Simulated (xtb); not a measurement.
H4F2Ga2, singlet, from a rough starting geometry (GFN-xTB shapes and energies of metal compounds can be far from the true ones); GFN2-xTB run with xtb.

xtb was given this input:
```
$ xtb mol.xyz --gfn 2 --opt vtight --json

# file mol.xyz
8

Ga     1.56805845    -0.03625099     0.00653082
Ga    -1.55477458    -0.00139469     0.00293855
F     -0.05413909     1.24011586     0.05214683
H      2.14088730     0.01528173     1.48341627
H      2.13163505    -0.01781641    -1.42442410
F      0.00869957    -1.22675936     0.00408783
H     -2.22915732    -0.07308641     1.48839758
H     -2.17864436    -0.02262735    -1.40516960
```

The log (banner, timings and long lists left out):

```
   ID    Z sym.   atoms
    1   31 Ga     1, 2
    2    9 F      3, 6
    3    1 H      4, 5, 7, 8

           -------------------------------------------------
          |                Calculation Setup                |
           -------------------------------------------------

molecular fragmentation (1/2 indicates fragments):
11111112
# atoms in fragment 1/2:     7     1
 fragment masses (1/2) :      180.47        1.01
CMA distance (Bohr)    :   4.936
constraining FC (au)   :  0.0500

           -------------------------------------------------
          |                 G F N 2 - x T B                 |
           -------------------------------------------------

          ...................................................
          :                      SETUP                      :
          :.................................................:
          :  # basis functions                  32          :
          :  # atomic orbitals                  30          :
          :  # shells                           14          :
          :  # electrons                        24          :
          :  max. iterations                   250          :
          :  Hamiltonian                  GFN2-xTB          :
          :  restarted?                      false          :
          :  GBSA solvation                  false          :
          :  PC potential                    false          :
          :  electronic temp.          300.0000000     K    :
          :  accuracy                    1.0000000          :
          :  -> integral cutoff          0.2500000E+02      :
          :  -> integral neglect         0.1000000E-07      :
          :  -> SCF convergence          0.1000000E-05 Eh   :
          :  -> wf. convergence          0.1000000E-03 e    :
          :  Broyden damping             0.4000000          :
          :  net charge                          0          :
          :  unpaired electrons                  0          :
          ...................................................

 iter      E             dE          RMSdq      gap      omega  full diag
   1    -13.9560933 -0.139561E+02  0.202E+01    6.78       0.0  T
   2    -14.0559468 -0.998535E-01  0.129E+01    5.94       1.0  T
   3    -14.0556737  0.273097E-03  0.232E+00    5.68       1.0  T
   4    -14.0574046 -0.173092E-02  0.604E-01    5.79       1.0  T
   5    -14.0573730  0.315941E-04  0.135E-01    5.76       1.0  T
   6    -14.0574559 -0.828220E-04  0.517E-02    5.79       1.0  T
   7    -14.0574578 -0.189945E-05  0.137E-02    5.79       2.6  T
   8    -14.0574577  0.781826E-08  0.116E-02    5.79       3.1  T
   9    -14.0574578 -0.607223E-07  0.205E-03    5.78      17.2  T
  10    -14.0574578 -0.603853E-08  0.162E-04    5.78     218.1  T
  11    -14.0574578 -0.298854E-10  0.210E-05    5.78    1679.9  T

   *** convergence criteria satisfied after 11 iterations ***

         :::::::::::::::::::::::::::::::::::::::::::::::::::::
         ::                     SUMMARY                     ::
         :::::::::::::::::::::::::::::::::::::::::::::::::::::
         :: total energy             -14.041020442469 Eh    ::
         :: gradient norm              0.029220525286 Eh/a0 ::
         :: HOMO-LUMO gap              5.784535346143 eV    ::
         ::.................................................::
         :: SCC energy               -14.057456227463 Eh    ::
         :: -> isotropic ES            0.061164047711 Eh    ::
         :: -> anisotropic ES         -0.001703713170 Eh    ::
         :: -> anisotropic XC          0.001768697071 Eh    ::
         :: -> dispersion             -0.004160148218 Eh    ::
         :: repulsion energy           0.016435784994 Eh    ::
         :: add. restraining           0.000000000000 Eh    ::
         :: total charge               0.000000000000 e     ::
         :::::::::::::::::::::::::::::::::::::::::::::::::::::

      -----------------------------------------------------------
     |                   =====================                   |
     |                        A N C O P T                        |
     |                   =====================                   |
     |               Approximate Normal Coordinate               |
     |                Rational Function Optimizer                |
      -----------------------------------------------------------
      -----------------------------------------------------------
     |                   =====================                   |
     |                        A N C O P T                        |
     |                   =====================                   |
     |               Approximate Normal Coordinate               |
     |                Rational Function Optimizer                |
      -----------------------------------------------------------

          ...................................................
          :                      SETUP                      :
          :.................................................:
          :   optimization level         verytight          :
          :   max. optcycles                   200          :
          :   ANC micro-cycles                  20          :
          :   degrees of freedom                18          :
          :.................................................:
          :   RF solver                   davidson          :
          :   write xtbopt.log                true          :
          :   linear?                        false          :
          :   energy convergence         0.1000000E-06 Eh   :
          :   grad. convergence          0.2000000E-03 Eh/α :
          :   maxmium RF displ.          1.0000000          :
          :   Hlow (freq-cutoff)         0.1000000E-01      :
          :   Hmax (freq-cutoff)         5.0000000          :
          :   S6 in model hess.         20.0000000          :
          ...................................................

[...]
 * total energy  :   -14.0410204 Eh     change       -0.3552714E-13 Eh
 * total energy  :   -14.0433540 Eh     change       -0.2333602E-02 Eh
 * total energy  :   -14.0437039 Eh     change       -0.3498407E-03 Eh
 * total energy  :   -14.0438001 Eh     change       -0.9623886E-04 Eh
 * total energy  :   -14.0438485 Eh     change       -0.4833140E-04 Eh
 * total energy  :   -14.0438886 Eh     change       -0.4011925E-04 Eh
 * total energy  :   -14.0439001 Eh     change       -0.1153761E-04 Eh
 * total energy  :   -14.0439082 Eh     change       -0.8117468E-05 Eh
 * total energy  :   -14.0439172 Eh     change       -0.8927138E-05 Eh
 * total energy  :   -14.0439203 Eh     change       -0.3185774E-05 Eh
 * total energy  :   -14.0439211 Eh     change       -0.7687678E-06 Eh
 * total energy  :   -14.0439212 Eh     change       -0.1334567E-06 Eh
 * total energy  :   -14.0439213 Eh     change       -0.5347204E-07 Eh
   *** GEOMETRY OPTIMIZATION CONVERGED AFTER 13 ITERATIONS ***
[...]
   3    -14.0656993 -0.532907E-14  0.185E-06    6.30   19157.3  T

   *** convergence criteria satisfied after 3 iterations ***

         :::::::::::::::::::::::::::::::::::::::::::::::::::::
         ::                     SUMMARY                     ::
         :::::::::::::::::::::::::::::::::::::::::::::::::::::
         :: total energy             -14.043921298367 Eh    ::
         :: gradient norm              0.000062058319 Eh/a0 ::
         :: HOMO-LUMO gap              6.299764937746 eV    ::
         ::.................................................::
         :: SCC energy               -14.065697716636 Eh    ::
         :: -> isotropic ES            0.062990814667 Eh    ::
         :: -> anisotropic ES         -0.001875468989 Eh    ::
         :: -> anisotropic XC          0.001262895464 Eh    ::
         :: -> dispersion             -0.004176400952 Eh    ::
         :: repulsion energy           0.021776418270 Eh    ::
         :: add. restraining           0.000000000000 Eh    ::
         :: total charge               0.000000000000 e     ::
         :::::::::::::::::::::::::::::::::::::::::::::::::::::

           -------------------------------------------------
          |                Property Printout                |
           -------------------------------------------------

    * Orbital Energies and Occupations

         #    Occupation            Energy/Eh            Energy/eV
      -------------------------------------------------------------
         1        2.0000           -0.8253277             -22.4583
         2        2.0000           -0.8196246             -22.3031
         3        2.0000           -0.6061869             -16.4952
         4        2.0000           -0.5747715             -15.6403
         5        2.0000           -0.5249482             -14.2846
         6        2.0000           -0.5186319             -14.1127
         7        2.0000           -0.5105947             -13.8940
         8        2.0000           -0.5102871             -13.8856
         9        2.0000           -0.4987018             -13.5704
        10        2.0000           -0.4957879             -13.4911
        11        2.0000           -0.4447663             -12.1027
        12        2.0000           -0.4376589             -11.9093 (HOMO)
        13                         -0.2061468              -5.6095 (LUMO)
        14                         -0.1827522              -4.9729
        15                         -0.1585877              -4.3154
        16                         -0.1543231              -4.1993
        17                         -0.1079237              -2.9368
        18                         -0.0744732              -2.0265
        19                         -0.0539773              -1.4688
        20                         -0.0409750              -1.1150
        21                         -0.0295925              -0.8053
        22                          0.0704276               1.9164
        23                          0.1283239               3.4919
       ...                                ...                  ...
        30                          1.3513994              36.7734
      -------------------------------------------------------------
                  HL-Gap            0.2315121 Eh            6.2998 eV
             Fermi-level           -0.3219028 Eh           -8.7594 eV

     #   Z          covCN         q      C6AA      α(0)
     1  31 Ga       3.432     0.294   211.307    32.599
     2  31 Ga       3.432     0.294   211.304    32.599
     3   9 F        1.311    -0.262    11.887     4.074
     4   1 H        0.910    -0.016     3.350     2.863
     5   1 H        0.910    -0.016     3.350     2.863
     6   9 F        1.311    -0.262    11.887     4.074
     7   1 H        0.910    -0.016     3.349     2.863
     8   1 H        0.910    -0.016     3.349     2.862

 Mol. C6AA /au·bohr⁶  :       1792.651225
 Mol. C8AA /au·bohr⁸  :     127904.163531
 Mol. α(0) /au        :         84.796549

Wiberg/Mayer (AO) data.
largest (>0.10) Wiberg bond orders for each atom

 ---------------------------------------------------------------------------
     #   Z sym  total        # sym  WBO       # sym  WBO       # sym  WBO
 ---------------------------------------------------------------------------
     1  31 Ga   2.822 --     5 H    0.793     4 H    0.793     6 F    0.593
                             3 F    0.592
     2  31 Ga   2.821 --     8 H    0.793     7 H    0.793     3 F    0.593
                             6 F    0.592
     3   9 F    1.301 --     2 Ga   0.593     1 Ga   0.592
     4   1 H    1.000 --     1 Ga   0.793     5 H    0.155
     5   1 H    1.000 --     1 Ga   0.793     4 H    0.155
     6   9 F    1.302 --     1 Ga   0.593     2 Ga   0.592
     7   1 H    1.000 --     2 Ga   0.793     8 H    0.155
     8   1 H    1.000 --     2 Ga   0.793     7 H    0.155
 ---------------------------------------------------------------------------

Topologies differ in total number of bonds
Writing topology from bond orders to xtbtopo.mol

molecular dipole:
                 x           y           z       tot (Debye)
 q only:       -0.001      -0.000       0.000
   full:       -0.001      -0.000      -0.000       0.003
molecular quadrupole (traceless):
                xx          xy          yy          xz          yz          zz
 q only:        5.751       0.089      -4.704       0.003      -0.026      -1.047
  q+dip:        1.167       0.045      -4.066      -0.001      -0.050       2.898
   full:        4.212       0.043      -0.827       0.003       0.019      -3.385

optimized geometry written to: xtbopt.xyz

           -------------------------------------------------
          | TOTAL ENERGY              -14.043921298367 Eh   |
          | GRADIENT NORM               0.000062058319 Eh/α |
          | HOMO-LUMO GAP               6.299764937746 eV   |
           -------------------------------------------------
```
